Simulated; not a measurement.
Start from `C[O][GeH]([CH3])[SeH]` and change one atom or group to get `C[O][GeH]([F])[SeH]`.

PBE0-D4/def2-TZVP geometries, multiplicity 1. Each molecule was computed in one conformer, which needn't be the lowest.

Scalar relativity is left out up to krypton.

```json
{"property": "size of the dipole moment (B3LYP/def2-TZVPP) / D", "`C[O][GeH]([CH3])[SeH]`": "2.08"}
{"property": "HOMO energy (B3LYP/def2-TZVPP) / eV", "`C[O][GeH]([CH3])[SeH]`": "-6.79"}
{"property": "size of the dipole moment (ωB97M-V/def2-TZVPP) / D", "`C[O][GeH]([CH3])[SeH]`": "2.10"}
{"property": "size of the dipole moment (PBE/def2-TZVPP) / D", "`C[O][GeH]([CH3])[SeH]`": "2.04"}
{"property": "HOMO–LUMO gap (PBE/def2-TZVPP) / eV", "`C[O][GeH]([CH3])[SeH]`": "5.05"}
{"property": "HOMO energy (PBE/def2-TZVPP) / eV", "`C[O][GeH]([CH3])[SeH]`": "-5.87"}
```

**Question.** Give the same properties after the change, and the shifts. (Estimate.)

**Answer.** The program gave:
```json
{"property": "size of the dipole moment (B3LYP/def2-TZVPP) / D", "`C[O][GeH]([F])[SeH]`": "1.11", "shift": "-0.97"}
{"property": "HOMO energy (B3LYP/def2-TZVPP) / eV", "`C[O][GeH]([F])[SeH]`": "-7.27", "shift": "-0.48"}
{"property": "size of the dipole moment (ωB97M-V/def2-TZVPP) / D", "`C[O][GeH]([F])[SeH]`": "1.07", "shift": "-1.03"}
{"property": "size of the dipole moment (PBE/def2-TZVPP) / D", "`C[O][GeH]([F])[SeH]`": "1.01", "shift": "-1.03"}
{"property": "HOMO–LUMO gap (PBE/def2-TZVPP) / eV", "`C[O][GeH]([F])[SeH]`": "4.80", "shift": "-0.25"}
{"property": "HOMO energy (PBE/def2-TZVPP) / eV", "`C[O][GeH]([F])[SeH]`": "-6.32", "shift": "-0.45"}
```

With PBE0 the HOMO falls by 0.47 eV and the LUMO falls by 0.66 eV, so the gap narrows by about 0.19 eV. PBE moves the HOMO by -0.45 eV and ωB97M-V by -0.48 eV. Dipoles are sizes alone; their direction can turn.

B3LYP here is the variant with VWN-RPA as its local correlation; programs differ in this.

Spin–orbit coupling is left out; it splits and shifts lone-pair levels of the heavy atoms by tenths of an eV.

Positive LUMOs are unbound, so they and the gaps depend on the basis.

Wall times of runs on species here (10 to 13 atoms): PBE0-D4/def2-TZVPP single point (2 runs), 6.5 to 15 s each on 2 threads, plus one NVIDIA H100 GPU for one of the runs; wB97M-V/def2-TZVPP single point (2 runs), 14 to 23 s each on 2 threads, plus one NVIDIA H100 GPU for one of the runs; PBE0-D4/def2-TZVP relaxation (2 runs), 52 s to 1.9 min each on one NVIDIA H100 GPU, with 2 threads. The processor was AMD EPYC 7R13. The hosts and some GPUs were shared, so the times are rough. The program was a development build.
